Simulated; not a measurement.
Program: an electronic-structure code. Geometries: PBE0-D4/def2-TZVP. ΔE: electronic, gas phase. CCSD(T)/CBS is the MP2 limit (def2-TZVPP, def2-QZVPP) plus CCSD(T) − MP2 in def2-TZVPP, frozen cores. This one scheme is used for every species. Functionals use def2-TZVPP. One conformer a species, not always the lowest.

Consider the formal exchange of groups at the Si–Si bond: `CO[SiH2][SiH3]` + `BO` → `CO[SiH2]BO` + SiH₄.

```json
{"level": "PBE-D4", "ΔE (kJ/mol)": "12.2"}
{"level": "ωB97X-V", "ΔE (kJ/mol)": "10.7"}
{"level": "HF/def2-TZVPP", "ΔE (kJ/mol)": "16.8"}
{"level": "HF/def2-QZVPP", "ΔE (kJ/mol)": "17.1"}
```

What does CCSD(T)/CBS give? (Best estimate.)

The program gave: +11.8 kJ/mol. The listed levels differ from it by 0.4, -1.1, 5.0, 5.3 kJ/mol.

Largest T1 diagnostic among the species: 0.014.

In def2-TZVPP, CCSD(T) changes the Hartree–Fock value by −6.5 kJ/mol (the triples alone add −1.1 kJ/mol) and MP2 changes it by −5.7 kJ/mol.

CCSD(T)/CBS has its own doubt, a few kJ/mol and more with outer-core shells, so smaller differences from it don't rank the levels.

Wall times of runs on species here (5 to 12 atoms): PBE-D4/def2-TZVPP single point (4 runs), 0.6 to 3 s each; CCSD(T)/def2-TZVPP single point (4 runs), 1 s to 3.2 min each. They ran on 2 to 4 threads of Arm Neoverse V1 (where recorded). Some hosts were shared, and the program was a development build.
